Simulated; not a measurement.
Consider the redistribution: `BBC` + `BB[SiH2]O` → `BBO` + `BB[SiH2]C`.

Gas-phase electronic energies from the program, PBE0-D4/def2-TZVP geometries. CCSD(T)/CBS adds triple-zeta CCSD(T) − MP2 to the extrapolated MP2 energy (def2 sets, frozen cores). DFT in def2-TZVPP. One conformer a species, not always the lowest. Close contacts that the SMILES don't draw, and that count in the energies: H···B 1.34 Å in `BB[SiH2]O`.

CCSD(T)/CBS gives -16.4 kJ/mol.

**Question.** Another level gave -26.5 kJ/mol. Which?
A. PBE-QIDH/def2-TZVPP
B. SCS-MP2/def2-TZVPP
C. r2SCAN-D4/def2-TZVPP
D. CAM-B3LYP/def2-TZVPP

**Answer.** B. SCS-MP2/def2-TZVPP -26.5, r2SCAN-D4 -9.7, PBE-QIDH -15.0, CAM-B3LYP -36.4 kJ/mol.

Largest T1 diagnostic among the species: 0.013.

In def2-TZVPP, CCSD(T) changes the Hartree–Fock value by +67.0 kJ/mol (the triples alone add +10.6 kJ/mol) and MP2 changes it by +83.1 kJ/mol. Leaving LDA and LC-ωPBE aside and taking each functional with its dispersion term where it has one, the values, not all of them listed here, spread over 40.3 kJ/mol, from BHLYP-D4 to PBE-D4. LDA lies +28.3 kJ/mol from PBE without D4.

CCSD(T)/CBS has its own doubt, a few kJ/mol and more with outer-core shells, so smaller differences from it don't rank the levels.

Wall times of runs on species here (7 to 12 atoms): PBE-D4/def2-TZVPP single point (4 runs), 1.2 to 4 s each; PBE0-D4/def2-TZVP vibrational analysis (4 runs), 35 s to 3.5 min each. They ran on 2 threads of Arm Neoverse V1 or Arm Neoverse V2. The hosts were shared, and the program was a development build.
